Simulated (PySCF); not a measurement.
# How methods differ on the ionisation energy of U(67+)

U(67+) [Ar] 3d7 [3d3/2^4 3d5/2^3, M_J = 9/2] → U(68+) [Ar] 3d6 [3d3/2^4 3d5/2^2, M_J = 4], as a difference of total energies. All numbers are calculated (PySCF 2.14, the two-component X2C-1e Hamiltonian, in an even-tempered Gaussian basis (15 s from 23 bohr⁻², ratio 2.8; 13 p from 30 bohr⁻², ratio 2.8; 8 d from 30 bohr⁻², ratio 2.8; 3 f from 100 bohr⁻², ratio 3)). Correlated levels: [Ne] frozen; the 72 highest virtual spinors dropped. "Screened" scales the spin-orbit matrix elements by Boettger's factors to mimic the two-electron term; Breit and QED terms are absent.

```json
{"method": "GHF (spin-free)", "ionisation energy (eV)": "7982.4"}
{"method": "GMP2 (spin-free)", "ionisation energy (eV)": "7983.4"}
{"method": "GHF (screened spin-orbit)", "ionisation energy (eV)": "7915.7"}
{"method": "GMP2 (screened spin-orbit)", "ionisation energy (eV)": "7915.9"}
```

Breit and QED terms and the two-electron picture change are absent.

The spin-free rows relax to the high-spin LS determinant and lack the spin-orbit shift.

The labels give the starting determinants; with spin-orbit coupling the two ends relaxed to ⟨J²⟩ = 24.75, ⟨L²⟩ = 16.65, ⟨S²⟩ = 2.50 and ⟨J²⟩ = 20.00, ⟨L²⟩ = 13.88, ⟨S²⟩ = 2.74.

For comparison: 7910 ± 40 eV (theoretical estimate listed by NIST; NIST Atomic Spectra Database, ionization energies).
